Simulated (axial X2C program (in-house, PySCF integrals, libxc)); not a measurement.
# What spin–orbit coupling does to RaP

Computed with an in-house relativistic program for diatomic molecules. Spin-free means the one-electron spin-free X2C Hamiltonian; two-component (2c) means X2C with spin–orbit coupling and atomic mean-field two-electron Coulomb and Gaunt terms, so the difference of the two also holds small scalar two-electron terms. Basis: Ra dyall-cv3z [15s17p11d7f1g], P dyall-v3z [8s7p2d1f] (cores contracted in-house); Gaussian nuclei, density fitting, unrestricted open shells. Masses: Ra 226.025 u, P 30.974 u.

Spin-free state: M_S = 1/2, Λ = 1 (beyond evenly filled blocks: π+α, π+β, π-α); fragments Ra + P.

| level | Re (Å) | ωe (cm⁻¹) | De (eV) | μ (D) |
| --- | --- | --- | --- | --- |
| PBE0 | 2.826 | 261.8 | 1.306 | -8.31 |
| B3LYP | 2.870 | 248.8 | 1.205 | -8.14 |

Dipoles are positive if P is the positive end.

**Question.** Within this multiplet, which Ω should lie lowest by the rule for regular and inverted multiplets?

**Answer.** The open π shell holds three electrons, one hole, so the multiplet is inverted: Ω = Λ + 1/2 = 3/2. The PBE0 2c search agrees, though Ω = 1/2 of the search lies only 0.06 eV higher.

Two-component determinant lowest at the distance of the search:

Ω = 3/2 (⟨Sz⟩ = 0.50, ⟨Lz⟩ = 1.00 at PBE0); fragments Ra + P.

```tsv
level	Re (Å)	ωe (cm⁻¹)	De (eV)	μ (D)
PBE0	2.817	265.3	1.356	-8.29
B3LYP	2.860	251.9	1.256	-8.11
```

**Question.** From the two tables, how do the constants change at the PBE0 level (2c against spin-free)?

**Answer.** At the PBE0 level Re falls by 0.009 Å and ωe rises by 3.5 cm⁻¹; De changes by 0.050 eV.

One determinant describes the state; a PBE0 search over occupations chose it and may have missed a lower one. Dissociation energies refer to the lowest single-determinant-based atoms at the same level and basis. Density functionals use the spin component along the axis (collinear). PBE0 can misorder states that lie within some tenths of an eV, so this need not be the ground state of the molecule. The nearest other spin-free determinant of the search, M_S = 3/2, Λ = 0, lies 0.29 eV up at the distance of the search. Without a current term, density functionals place determinants with orbital angular momentum somewhat too high. The determinant is spin-polarised beyond a pure state at some levels (its spin-free form has ⟨S²⟩ too high), which makes Re and μ there less reliable.

Run times: 4 timed runs behind this (inputs of 2 atoms) took 9.4 to 17 s of wall time each, on one thread of Intel Xeon Platinum 8581C (Emerald Rapids). The hosts were shared with other jobs, which can slow a run.
